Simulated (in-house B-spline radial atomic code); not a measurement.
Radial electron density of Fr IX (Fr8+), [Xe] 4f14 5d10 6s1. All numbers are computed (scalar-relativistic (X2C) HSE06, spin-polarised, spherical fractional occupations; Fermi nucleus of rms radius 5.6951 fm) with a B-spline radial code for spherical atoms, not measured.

One-electron X2C: radii and densities carry no picture-change correction, so inner-shell <1/r> comes out high (for 1s by about 2 % at Z = 33, 5 % at 54, 10 % at 75, 30 % at 118) and <r> low.

Columns: r (bohr), 4πr²n(r) (electrons per bohr), bar.

```
 0.00023    4.572 #
0.000285     6.05 ##
0.000353    7.951 ##
0.000438    10.42 ###
0.000542    13.53 ####
0.000672    17.53 #####
0.000833    22.57 ######
 0.00103    28.78 ########
 0.00128    36.62 ##########
 0.00159    46.08 ############
 0.00197    57.13 ###############
 0.00244    69.75 ##################
 0.00302    83.52 ######################
 0.00374    97.78 ##########################
 0.00464    111.4 #############################
 0.00575    122.5 ################################
 0.00712    129.3 ##################################
 0.00883    130.3 ##################################
  0.0109    125.5 #################################
  0.0136    116.6 ###############################
  0.0168    109.3 #############################
  0.0208    109.7 #############################
  0.0258    122.4 ################################
   0.032    144.6 ######################################
  0.0396      164 ###########################################
  0.0491    166.4 ############################################
  0.0609    149.5 ########################################
  0.0755    132.4 ###################################
  0.0935    137.2 ####################################
   0.116    156.2 #########################################
   0.144    152.9 ########################################
   0.178    118.6 ###############################
   0.221    93.65 #########################
   0.274    103.4 ###########################
   0.339      110 #############################
    0.42    83.38 ######################
   0.521    48.91 #############
   0.645    34.41 #########
     0.8    30.43 ########
   0.991    22.42 ######
    1.23    11.93 ###
    1.52    4.827 #
    1.89    1.438 
    2.34   0.3097 
     2.9  0.03943 
    3.59 0.002401 
    4.45 5.522e-05 
    5.52 3.061e-07
```

On this grid the curve has 4 maxima, near 0.00883, 0.0491, 0.116, 0.339 bohr.

The 5d down radial function P(r) = rR(r), positive near the nucleus:

```
r (bohr)         P
 0.00464  0.001175
 0.00712  0.003535
  0.0109   0.01035
  0.0168   0.02952
  0.0258   0.07732
  0.0396    0.1784
  0.0609    0.3354
  0.0935    0.4333
   0.144    0.2006
   0.221   -0.3904
   0.339   -0.5737
   0.521    0.2645
     0.8     1.114
    1.23     0.894
    1.89    0.2686
     2.9   0.02353
```

The calculation behind this took 1.9 s (wall time) on one thread (processor not recorded).
